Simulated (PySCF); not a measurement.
Orbital gap (eV) of eight silicon and germanium compounds: PBE beside ωB97X, computed with PySCF for isolated molecules in the bases named; differences from unrounded values. The eight are the first of their class met in an unordered collection, after screening for sound electronic states; none was chosen by its value. Each molecule has one DFT geometry for both levels.

| molecule | basis | ωB97X |
|---|---|---|
| GeH7NSi2, SMILES [SiH2]1[SiH2][GeH2][NH]1 | def2-TZVP | 10.86 |
| C₃H₁₀OSi₂, SMILES CC(=O)[SiH2]C[SiH3] | def2-TZVP | 10.40 |
| C₄H₁₁FSi, SMILES CCC[C@@H](F)[SiH3] | def2-TZVP | 13.15 |
| C₂H₉ClOSi₂, SMILES [SiH3][C@H](O)[Si@@H](C)Cl | def2-TZVP | 12.35 |
| C3H6F2Si, SMILES C/C(F)=C/[SiH2]F | def2-TZVP | 11.69 |
| Si(Cl)(OH)2(OMe) (CH5ClO3Si), SMILES [Si](Cl)(O)(OC)O | def2-TZVP | 13.68 |
| FGeH7Si2, SMILES F[SiH2][SiH2][GeH3] | def2-TZVP | 11.34 |
| CH5F3Si2, SMILES [SiH]([Si@@H](F)C)(F)F | def2-TZVP | 11.92 |

### Question
Estimate the PBE values and say how PBE differs from ωB97X over the set. (The exact figures need the calculation; the answer reports its results.)

### Answer

| molecule | PBE | difference |
|---|---|---|
| GeH7NSi2, SMILES [SiH2]1[SiH2][GeH2][NH]1 | 4.50 | -6.36 |
| C₃H₁₀OSi₂, SMILES CC(=O)[SiH2]C[SiH3] | 3.16 | -7.24 |
| C₄H₁₁FSi, SMILES CCC[C@@H](F)[SiH3] | 6.59 | -6.56 |
| C₂H₉ClOSi₂, SMILES [SiH3][C@H](O)[Si@@H](C)Cl | 5.54 | -6.81 |
| C3H6F2Si, SMILES C/C(F)=C/[SiH2]F | 5.03 | -6.66 |
| Si(Cl)(OH)2(OMe) (CH5ClO3Si), SMILES [Si](Cl)(O)(OC)O | 6.53 | -7.15 |
| FGeH7Si2, SMILES F[SiH2][SiH2][GeH3] | 5.21 | -6.14 |
| CH5F3Si2, SMILES [SiH]([Si@@H](F)C)(F)F | 5.31 | -6.61 |
PBE lies below ωB97X in 8 and above it in 0 of the eight; the mean signed difference is -6.69 and the largest -7.24 eV.
